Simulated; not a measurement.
CH4OZn can be A, `C[O][ZnH]`, or B, `O[CH2][ZnH]`.

Calculated with an electronic-structure code (gas phase, PBE0-D4/def2-TZVP geometries, no zero-point term in ΔE). CBS: MP2 limit from def2 TZ/QZ plus the TZ coupled-cluster correction, frozen cores. DFT in def2-TZVPP. B3LYP here is the variant with VWN-RPA as its local correlation; programs differ in this. Scalar relativity is left out up to krypton. One conformer a species, not always the lowest.

Which isomer does CCSD(T)/CBS put lower? Give the gap. (Estimate.)

The calculation gave: A, by 85.3 kJ/mol.

Give E(B) − E(A) in kJ/mol with CCSD(T)/def2-TZVPP, PBE-D4, B3LYP-D4, CCSD/def2-TZVPP, HF/def2-TZVPP, r2SCAN-D4, BLYP-D4. (An estimate is asked.)

Computed: CCSD(T)/def2-TZVPP 85.1, PBE-D4 74.6, B3LYP-D4 83.9, CCSD/def2-TZVPP 86.8, HF/def2-TZVPP 99.6, r2SCAN-D4 84.6, BLYP-D4 81.7. None reverses the order clearly.

Does the order hold for the free energy at 298.15 K (harmonic terms from PBE0-D4)? (Estimate.)

The program gave: Yes: G(B) − G(A) = +85.2 kJ/mol, for one conformer each.

Largest T1 diagnostic: 0.017.

From PBE to PBE0 (25 % exact exchange), in def2-TZVPP and without D4, E(B) − E(A) moves by +3.1 kJ/mol. In def2-TZVPP, CCSD(T) changes the Hartree–Fock value by −14.5 kJ/mol (the triples alone add −1.7 kJ/mol) and MP2 by −12.6 kJ/mol.

Wall-clock times of runs on species here (7 atoms): BLYP-D4/def2-TZVPP single point (2 runs), 1.4 to 2.1 s each; PBE0-D4/def2-TZVPP single point (2 runs), 2 to 3 s each; r2SCAN-D4/def2-TZVPP single point (2 runs), 3.1 to 5.5 s each; PBE0-D4/def2-TZVP vibrational analysis (2 runs), 59 to 85 s each. They ran on 2 threads of AMD EPYC 7R13 or Arm Neoverse V1. The hosts were shared with other jobs. The program was a development build.
